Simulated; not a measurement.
Starting geometry of a relaxation: Trisilylamine (intended: SMILES [SiH3]N([SiH3])[SiH3]), positions of N2 and Si3 exchanged.

```xyz
13

Si     0.2923     1.6477     0.4649
N     -1.6049    -0.5060    -0.4441
Si     0.0269     0.0345    -0.1442
Si     1.3155    -1.1374    -0.0433
H     -0.6641     2.5291    -0.1999
H      0.0971     1.6993     1.9168
H      1.6657     2.0192     0.1331
H     -2.3371     0.6148    -1.0296
H     -1.5286    -1.6262    -1.3780
H     -2.2475    -0.9312     0.8047
H      1.3731    -1.7304     1.2977
H      1.0462    -2.1718    -1.0390
H      2.5657    -0.4417    -0.3392
```
Charge 0, spin multiplicity 1.

Calculation: PBE0/def2-TZVP, restricted as run.

After 17 energy evaluations the energy has fallen by 335.3 kcal/mol and it ends as an isomer, [NH3+][Si-]([SiH3])[SiH3], not as trisilylamine. Against the start: Newly counted as bonds: N2–H8 (1.46 → 1.02 Å), N2–H9 (1.46 → 1.02 Å), N2–H10 (1.47 → 1.02 Å). The end point keeps the Cs symmetry of the start and has one small imaginary mode, at 41i cm⁻¹ (a torsion of the silyl groups), so it is not confirmed as a minimum.

Final geometry:
```xyz
13

Si     0.2288     1.8484     0.3559
N     -1.6731    -0.5340    -0.4371
Si    -0.0264     0.2362    -1.3646
Si     1.3801    -1.2843    -0.2102
H     -0.6104     3.0686     0.1458
H     -0.1769     1.3326     1.7094
H      1.6413     2.3132     0.4629
H     -2.4689     0.0801    -0.5820
H     -1.9062    -1.4361    -0.8413
H     -1.5422    -0.6563     0.5652
H      0.9323    -1.5625     1.1982
H      1.4418    -2.6291    -0.8627
H      2.7800    -0.7768    -0.1396
```

Bonds are judged by distance (1.2 times the sum of covalent radii, 1.32 for bridging hydrogen, 1.5 where pieces are held stiffly; atoms across a flat four-ring of two O, N, S or halogen bridges, and doubly bridged s-block atoms, are not joined).
